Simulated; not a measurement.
One change: `CCCBN` becomes `NBCCN`.

PBE0-D4/def2-TZVP geometries, multiplicity 1. Each molecule was computed in one conformer, which needn't be the lowest.

| property | `CCCBN` |
| --- | --- |
| size of the dipole moment (ωB97M-V/def2-TZVPP) / D | 1.68 |
| HOMO–LUMO gap (PBE0/def2-TZVPP) / eV | 8.64 |
| size of the dipole moment (PBE/def2-TZVPP) / D | 1.73 |
| HOMO energy (B3LYP/def2-TZVPP) / eV | -7.88 |
| size of the dipole moment (B3LYP/def2-TZVPP) / D | 1.66 |
| HOMO–LUMO gap (ωB97M-V/def2-TZVPP) / eV | 12.68 |

What does the change do to each property? (Estimate.)

Computed: 
```json
{"property": "size of the dipole moment (ωB97M-V/def2-TZVPP) / D", "`NBCCN`": "1.59", "shift": "-0.09"}
{"property": "HOMO–LUMO gap (PBE0/def2-TZVPP) / eV", "`NBCCN`": "7.64", "shift": "-1.00"}
{"property": "size of the dipole moment (PBE/def2-TZVPP) / D", "`NBCCN`": "1.60", "shift": "-0.13"}
{"property": "HOMO energy (B3LYP/def2-TZVPP) / eV", "`NBCCN`": "-6.49", "shift": "1.39"}
{"property": "size of the dipole moment (B3LYP/def2-TZVPP) / D", "`NBCCN`": "1.55", "shift": "-0.11"}
{"property": "HOMO–LUMO gap (ωB97M-V/def2-TZVPP) / eV", "`NBCCN`": "11.51", "shift": "-1.17"}
```

With PBE0 the HOMO rises by 1.34 eV and the LUMO rises by 0.35 eV, so the gap narrows by about 0.99 eV. PBE moves the HOMO by 1.45 eV and ωB97M-V by 1.24 eV. Dipoles are sizes alone; their direction can turn.

B3LYP here is the variant with VWN-RPA as its local correlation; programs differ in this.

Positive LUMOs are unbound, so they and the gaps depend on the basis.

Wall times of runs on species here (14 to 15 atoms): PBE0-D4/def2-TZVPP single point (2 runs), 2 to 2.5 s each; wB97M-V/def2-TZVPP single point (2 runs), 7 to 10 s each; PBE0-D4/def2-TZVP relaxation (2 runs), 23 to 37 s each. They ran on 4 threads of Arm Neoverse V2 or Intel Xeon Platinum 8581C. The hosts were shared, so the times are rough. The program was a development build.
